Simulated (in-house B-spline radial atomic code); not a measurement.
Ionisation energies with and without relativity, with size and susceptibility from the Dirac run. Dirac energy differences include first-order Breit, QED and recoil terms. NIST's values go from ground level to ground level; the uncertainty of those that are theory runs from under 0.1 % in few-electron ions to several per cent in heavy many-electron ones. Computed with a B-spline radial code for spherical atoms: non-relativistic Hartree-Fock and Dirac-Hartree-Fock, averages of the configuration (point nuclei without relativity, finite nuclei with it).

For ions that NIST doesn't list, the configuration is carried over from the isoelectronic series.

Some pairs differ by more than the removed electron.

| ion | configuration | configuration after | ionisation non-relativistic (eV) | ionisation Dirac Breit and QED (eV) | tabulated value (eV) | tabulated kind | radius at density 0.001 (bohr) | diamagnetic susceptibility (10⁻⁶ cm³/mol) |
| --- | --- | --- | --- | --- | --- | --- | --- | --- |
| Be | [He] 2s2 | [He] 2s1 | 8.044 | 8.045 | 9.322699 | measured | 4.17 | -13.712 |
| Ti | [Ar] 3d2 4s2 | [Ar] 3d2 4s1 | 5.795 | 5.836 | 6.82812 | measured | 4.924 | -39.413 |
| Co | [Ar] 3d7 4s2 | [Ar] 3d8 | 6.198 | 6.640 | 7.88101 | measured | 4.502 | -30.775 |
| Rh | [Kr] 4d8 5s1 | [Kr] 4d8 | 5.712 | 6.074 | 7.4589 | measured | 4.429 | -41.476 |
| Pr | [Xe] 4f3 6s2 | [Xe] 4f3 6s1 | 4.307 | 4.499 | 5.4702 | semi-empirical | 5.459 | -76.266 |
| Pm | [Xe] 4f5 6s2 | [Xe] 4f5 6s1 | 4.404 | 4.623 | 5.58187 | measured | 5.4 | -72.918 |
| Ho | [Xe] 4f11 6s2 | [Xe] 4f11 6s1 | 4.665 | 4.971 | 6.0215 | measured | 5.241 | -64.454 |
| W | [Xe] 4f14 5d4 6s2 | [Xe] 4f14 5d4 6s1 | 5.942 | 6.895 | 7.86403 | measured | 4.863 | -56.52 |
| Re | [Xe] 4f14 5d5 6s2 | [Xe] 4f14 5d5 6s1 | 6.128 | 7.201 | 7.83352 | measured | 4.768 | -55.172 |
| Th | [Rn] 6d2 7s2 | [Rn] 6d1 7s2 | - | 5.182 | 6.3067 | measured | 5.546 | -90.695 |
| Cn | [Rn] 5f14 6d10 7s2 | [Rn] 5f14 6d10 7s1 | 6.240 | 11.573 | - | - | 4.299 | -61.767 |
| Ts | [Rn] 5f14 6d10 7s2 7p5 | [Rn] 5f14 6d10 7s2 7p4 | 9.054 | 10.089 | - | - | 4.912 | -78.082 |

Timing: 47 timed runs behind this needed 0.02 to 3.8 s of wall time each (median 0.37 s), on one thread (processor not recorded).
